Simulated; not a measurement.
Am10+, 85 electrons, occupied as [Hg] 5f3 6p2 (the NIST ground configuration).

Method: Dirac Kohn-Sham, PBE, spin-unpolarised, spherical densities, point nucleus; open shells are shared between the two j in proportion to 2j + 1; computed with a radial shooting solver on a logarithmic mesh with Libxc functionals.

Energy parts (hartree):
| part | energy |
|---|---|
| total | -30495.7513 |
| kinetic | 38155.0924 |
| electron-nucleus | -78978.1698 |
| Hartree | 10830.0794 |
| exchange-correlation | -502.7533 |

Orbitals (lengths in bohr, moments of r in powers of bohr; r(90%) holds 90 % of the orbital's charge):
orbital      occ.  eigenvalue (hartree)      <r^2>  r(90%)  small-component weight
1s1/2           2             -4611.784  0.0002382  0.0241                1.38e-01
2s1/2           2             -876.4743   0.003492  0.0852                3.27e-02
2p1/2           2             -845.8795   0.002391  0.0736                3.28e-02
2p3/2           4             -680.5434   0.003553  0.0878                2.73e-02
3s1/2           2             -227.7617    0.02262   0.207                1.13e-02
3p1/2           2             -213.9193    0.02027   0.199                1.12e-02
3p3/2           4             -175.4939    0.02635   0.226                9.60e-03
3d3/2           4             -153.9865    0.01969   0.201                9.50e-03
3d5/2           6             -146.3427    0.02130   0.209                9.10e-03
4s1/2           2             -63.30109     0.1041   0.435                4.14e-03
4p1/2           2             -57.01730     0.1035   0.437                4.03e-03
4p3/2           4             -46.82780     0.1302   0.489                3.42e-03
4d3/2           4             -36.95018     0.1285   0.494                3.20e-03
4d5/2           6             -35.09738     0.1368   0.510                3.06e-03
4f5/2           6             -22.10208     0.1278   0.511                2.72e-03
4f7/2           8             -21.60523     0.1318   0.518                2.66e-03
5s1/2           2             -18.53540     0.4352   0.879                1.38e-03
5p1/2           2             -16.02955     0.4681   0.917                1.29e-03
5p3/2           4             -13.48699     0.5844    1.02                1.07e-03
5d3/2           4              -9.80306     0.7076    1.14                8.87e-04
5d5/2           6              -9.41182     0.7516    1.18                8.42e-04
6s1/2           2              -6.84414      1.755    1.75                4.28e-04
6p1/2    0.666667              -5.97613      2.006    1.88                3.79e-04
6p3/2     1.33333              -5.35559      2.435    2.07                3.24e-04
5f5/2     1.28571              -5.31625      1.210    1.54                5.29e-04
5f7/2     1.71429              -5.25003      1.243    1.56                5.16e-04
6d3/2           0              -4.14245      3.262    2.40                2.53e-04
6d5/2           0              -4.05074      3.412    2.46                2.45e-04
7s1/2           0              -3.54134      5.567    3.08                1.79e-04

The highest occupied level is 5f7/2 at -142.86 eV. Summed over all electrons, <r^2> = 27.78 bohr^2, which gives a Langevin (diamagnetic) susceptibility term of -22 x 10^-6 cm^3/mol. The density falls to 0.001 e/bohr^3 at r = 2.69 bohr.

Timing: the run behind this needed 0.23 s of wall time on one thread (processor not recorded).
